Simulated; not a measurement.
Species: At31+. Configuration: [Kr] 4d10 4f8 (the NIST ground configuration).

All-electron calculation, Dirac Kohn-Sham, LB94 model potential, spin-unpolarised, spherical densities, finite nucleus; open shells fill j = l - 1/2 first; Fermi nuclear charge, rms radius 5.5391 fm. Program: a radial shooting solver on a logarithmic mesh with Libxc functionals.

Energy parts (eV):
part                   energy
kinetic             723314.73
electron-nucleus  -1497309.94
Hartree             173543.88
(The LB94 potential has no energy functional, so no total or exchange-correlation energy is given.)

Orbitals (lengths in bohr, moments of r in powers of bohr):
orbital  occ.  eigenvalue (eV)  <1/r>       <r^4>      <r>  small-component weight
1s1/2       2        -97046.13  107.2   2.941e-07  0.01527                1.06e-01
2s1/2       2        -18469.35  26.71  0.00004137  0.06348                2.47e-02
2p1/2       2        -17826.13  26.71  0.00002409  0.05183                2.49e-02
2p3/2       4        -15205.87  20.84  0.00004065  0.06113                2.16e-02
3s1/2       2        -5306.988  9.797    0.001466   0.1647                8.39e-03
3p1/2       2        -5011.234  9.725    0.001257   0.1552                8.36e-03
3p3/2       4        -4418.008  8.190    0.001832   0.1719                7.42e-03
3d3/2       4        -3930.571  8.090    0.001183   0.1489                7.31e-03
3d5/2       6        -3805.464  7.757    0.001322   0.1539                7.07e-03
4s1/2       2        -1989.325  4.299     0.02817   0.3535                3.11e-03
4p1/2       2        -1858.642  4.212     0.02859   0.3517                3.04e-03
4p3/2       4        -1698.922  3.683     0.03937   0.3825                2.69e-03
4d3/2       4        -1485.207  3.536     0.04001   0.3771                2.53e-03
4d5/2       6        -1453.795  3.422     0.04363   0.3861                2.45e-03
4f5/2       6        -1180.943  3.208     0.03953   0.3658                2.18e-03
4f7/2       2        -1172.469  3.167     0.04102   0.3698                2.14e-03

The highest occupied level is 4f7/2 at -1172.5 eV. The density falls to 0.001 e/bohr^3 at r = 1.15 bohr. The electron density at the nucleus is 3.501e+06 e/bohr^3. Summed over all electrons, <r^2> = 4.704 bohr^2, which gives a Langevin (diamagnetic) susceptibility term of -3.73 x 10^-6 cm^3/mol. For comparison, the ionisation energy in NIST's Atomic Spectra Database is 1180 eV (theoretical). In exact Kohn-Sham theory the highest level is minus the ionisation energy, but local and semilocal functionals leave it too shallow, through self-interaction and a potential that decays too fast; potentials with the right tail come closer.

Beside tabulated values, note that spin-unpolarised runs miss the spin-polarisation part of the exchange energy of open shells.

Timing: the calculation behind this took 0.21 s of wall time on one thread (processor not recorded).
